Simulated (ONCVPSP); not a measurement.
Logarithmic derivatives: berkelium, ONCV

- Element: berkelium
- Generator: ONCVPSP 4.0.1
- Type: optimised norm-conserving Vanderbilt (ONCV)
- Functional: PBE
- Relativity: fully relativistic
- Frozen core: [Xe] 4f14 5d10
- Valence charge: 19
- Reference configuration: 5f9 6s2 6p6 7s2
- Partial waves: 6s+7s: rc 2.50 bohr, ncon 3, nbas 7, qcut 6.1 1/bohr, 2 projectors; 6p: rc 2.55 bohr, ncon 5, nbas 8, qcut 5 1/bohr, 3 projectors, debl 1.8 Ha; d scattering state at 0.31 Ha: rc 2.15 bohr, ncon 3, nbas 6, qcut 4.6 1/bohr, 1 projector; 5f: rc 1.40 bohr, ncon 5, nbas 9, qcut 14.4 1/bohr, 2 projectors, debl 1.8 Ha
- Local potential: polynomial inside 0.90 bohr (lpopt 3, dvloc0 0 Ha)
- Core correction: Teter function, fcfact 3.5, rcfact 1.2

Open shells are filled in proportion to 2j + 1.

In the d channel the program set the typed energies aside and used 0.050 Ha (j = l + 1/2; the other j can differ).

The phase is arctan(r·R′/R) of the radial function R(r), unwrapped; energies in Ha, scanned from -4 to 5 Ha. A pole is an energy at which the radial function vanishes at the test radius. The pseudo phase is shifted by a multiple of π to meet the all-electron one at the reference energy, and phase errors are pseudo minus all-electron; the curves can meet again beyond the range given. Levels narrower than the energy grid can be missing from the lists of poles.

| channel | radius (bohr) | reference energy (Ha) | poles, all-electron | poles, pseudo | unbroken range about the reference energy with phases within 0.05 rad | phase error 1 Ha above the reference energy (rad) |
| --- | --- | --- | --- | --- | --- | --- |
| s | 2.54 | -0.15 | -1.92, 2.24 | -1.92, 2.17 | below 3.2 | -0.002 |
| p3/2 | 2.58 | -0.77 | -0.48, 3.56 | -0.48, 3.56 | the whole range | +0.000 |
| p1/2 | 2.58 | -1.22 | -1.08, 2.78 | -1.08, 2.78 | the whole range | -0.000 |
| d5/2 | 2.18 | 0.05 | 1.74 | -2.01, 1.71 | -1.9 to 3.0 | -0.002 |
| d3/2 | 2.18 | 0.05 | 1.57 | -1.57, 1.56 | -1.4 to 3.1 | +0.000 |
| f7/2 | 1.42 | -0.10 | 1.25 | 1.25 | the whole range | -0.000 |
| f5/2 | 1.42 | -0.16 | 1.12 | 1.12 | the whole range | -0.000 |

Note: ghosts flagged at negative energy: s at -279.3 eV, d5/2 at -55.0 eV, d3/2 at -42.9 eV, p3/2 at -18.0 eV; GHOST(+) flagged for p1/2 at 41.7 eV. A true bound ghost makes a file unfit for plane-wave use.

Phases in the f7/2 channel:

```csv
E (Ha),all-electron,pseudo
-3.98,1.221,1.221
-3.50,1.183,1.183
-3.02,1.131,1.131
-2.54,1.053,1.053
-2.06,0.927,0.927
-1.58,0.691,0.691
-1.10,0.185,0.185
-0.62,-0.598,-0.598
-0.14,-1.109,-1.109
0.34,-1.353,-1.353
0.82,-1.489,-1.489
1.30,-1.580,-1.580
1.78,-1.651,-1.651
2.26,-1.715,-1.715
2.74,-1.781,-1.781
3.22,-1.857,-1.857
3.70,-1.955,-1.954
4.18,-2.098,-2.097
4.66,-2.334,-2.332
```

The ONCVPSP run behind this took 8 s of wall time on one thread (processor not recorded).
